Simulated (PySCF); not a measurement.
# Spin states and ions at one geometry of [Ac(H2O)]3+

PySCF 2.14.0, RKS r2SCAN, Ac Stuttgart RSC 1997 with ECP60, O def2-SVP, H def2-SVP; non-relativistic Hamiltonian with scalar-relativistic core potentials where named; density fitting; no spin-orbit coupling; singlets restricted, open shells unrestricted. The geometry is relaxed for charge +3, singlet, vacuum:

```xyz
4

Ac    0.0000    0.0000   -0.0668
O     0.0000    0.0000    2.3445
H     0.7737    0.0000    2.9728
H    -0.7737    0.0000    2.9728
```

Energies count from the relaxed state; an electron taken off or put on is at rest in vacuum. Charges and spins are Mulliken's.

```tsv
state	energy (eV)	spin squared	charge on Ac1 (e)	spin on Ac1 (e)	dipole about the centre of mass (D)
charge +3, singlet, vacuum	0.00	0.00	2.61	0.00	3.52
charge +3, triplet, vacuum	8.23	2.00	1.94	0.96	11.00
charge +4, doublet, vacuum	29.71	0.75	2.87	0.00	12.29
```

Task: What does the state charge +2, doublet, vacuum give?

Result: energy (eV) -16.16, spin squared 0.75, charge on Ac1 (e) 1.68, spin on Ac1 (e) 1.00, dipole about the centre of mass (D) 3.45.

With an electron taken off (doublet) the charges change, summed by element, by Ac +0.26 e, O +0.55 e, H +0.19 e. The vertical ionisation energy is 29.71 eV, against −ε(HOMO) = 25.15 eV of the relaxed state. The level lies 4.6 eV too high, as is usual for semilocal functionals and global hybrids, which keep a self-interaction error.

With an electron put on (doublet) the charges change, summed by element, by Ac -0.93 e, O +0.00 e, H -0.07 e. The vertical electron affinity is 16.16 eV, against −ε(LUMO) = 18.41 eV of the relaxed state.

Open shells may have lower solutions than those found.

No frequency check is given that shows the relaxed geometry to be a minimum.

Cost: 5 timed runs behind this (inputs of 4 atoms) took 4.5 to 26 s of wall time each (median 9.1 s), on 2 threads of AMD EPYC 9R45 (Zen 5). The hosts were shared with other jobs.
